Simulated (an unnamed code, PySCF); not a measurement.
Species: C₆H₇N, charge 0, multiplicity 1. SMILES: Cc1cccnc1
Structure (B3LYP-D3(BJ)/def2-TZVP (unnamed code) minimum search):
```xyz
14

C     -2.3183     0.5908     0.0595
C     -0.8602     0.2316     0.0234
C      0.1377     1.1989     0.1252
C      1.4685     0.8144     0.0863
C      1.7676    -0.5362    -0.0543
N      0.8327    -1.4784    -0.1535
C     -0.4416    -1.0912    -0.1142
H     -2.5777     1.2718    -0.7543
H     -2.5793     1.0892     0.9959
H     -2.9442    -0.2967    -0.0336
H     -0.1282     2.2441     0.2340
H      2.2633     1.5446     0.1632
H      2.7983    -0.8727    -0.0885
H     -1.1827    -1.8810    -0.1973
```
Charge 0, spin multiplicity 1.

Harmonic wavenumbers (cm⁻¹) at B3LYP/6-31G* (unnamed code, at its own minimum) and at B3LYP-D3(BJ)/def2-TZVP (PySCF, at the structure above). 6-31G* holds six Cartesian d functions. Modes are numbered in rising order, 36 in all, and paired by that order; shown are modes over 250 cm⁻¹ that lie over 6 % from every other mode at both levels, one of each degenerate set, at most eight drawn at random. The second level is harmonic too, so this factor is not the one that brings values to measured fundamentals.

```csv
mode,B3LYP/6-31G* (x),B3LYP-D3(BJ)/def2-TZVP (y)
3,336,340
4,413,412
5,469,469
6,543,546
7,643,646
8,730,734
```

### Question
Fit one scale factor, y = λ·x, by least squares, and use it for mode 18, which lies at 1152 cm⁻¹ at B3LYP/6-31G*.

### Answer
λ = Σxy/Σx² = 1752033/1744624 = 1.0042; the rows scatter about it by 2 cm⁻¹ (root mean square). Prediction for mode 18: 1157 cm⁻¹. It lies outside the range of the table, so the fit extrapolates. The wavenumber at B3LYP-D3(BJ)/def2-TZVP is 1146 cm⁻¹, so the fit misses by +11 cm⁻¹, against +6 cm⁻¹ without it. The fit is meant for this molecule alone.
